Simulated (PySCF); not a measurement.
Simulated C 1s region for `[C@H]12C[C@H](CC1)C(=C2)C`, binding energy against the vacuum level.

Every computed line was given a Gaussian of 0.5 eV full width at half maximum and an area set by the number of equivalent atoms; the highest printed point is 100. Method used: delta-SCF UKS SCAN, pcX-2 on the ionised atom, pcseg-1 elsewhere, spin-free X2C (PySCF).

(binding energy (eV), intensity): (288.7, 0), (288.8, 0), (288.9, 1), (289.0, 3), (289.1, 7), (289.2, 12), (289.3, 18), (289.4, 23), (289.5, 25), (289.6, 27), (289.7, 31), (289.8, 40), (289.9, 55), (290.0, 74), (290.1, 92), (290.2, 100), (290.3, 93), (290.4, 75), (290.5, 55), (290.6, 38), (290.7, 25), (290.8, 16), (290.9, 8), (291.0, 4), (291.1, 1), (291.2, 0), (291.3, 0)

Question: Count the maxima, the lines and the sites behind this envelope.

Answer: The curve has 1 maximum (at 290.2 eV). Under it lie 8 lines from 8 inequivalent carbon sites. At this width some lines have no maximum of their own.

Question: Decompose the envelope and assign each component. Numbering: `[CH3:1][C:2]1=[CH:3][C@@H:4]2[CH2:5][CH2:6][C@H:7]1[CH2:8]2`.

Answer: 
```csv
position (eV),relative area,line,atoms,environment
289.41,1,C 1s,C3,alkene CH carbon
289.80,1,C 1s,C2,fully substituted alkene carbon
290.14,1,C 1s,C8,ring CH2 carbon
290.15,1,C 1s,C5,ring CH2 carbon
290.21,1,C 1s,C6,ring CH2 carbon
290.26,1,C 1s,C7,sp3 carbon at a ring junction
290.27,1,C 1s,C4,sp3 carbon at a ring junction
290.61,1,C 1s,C1,allylic carbon
```

Lowest listed C 1s: C3, bonded to C (double bond), C and H. Highest, 1.20 eV above it: C1, bonded to C and 3 H. The values 290.14 and 290.15 eV; the values 290.26 and 290.27 eV lie too close for their order to be trusted.

Shake-up satellites, vibrational structure and lifetime widths aren't simulated. Geometry: PBE0-D3(BJ)/def2-SVP; no solvent, vibrations or thermal averaging.

Time and hardware: the PySCF run behind this (20 atoms in its input) needed 3.5 min of wall time on one thread (processor not recorded).
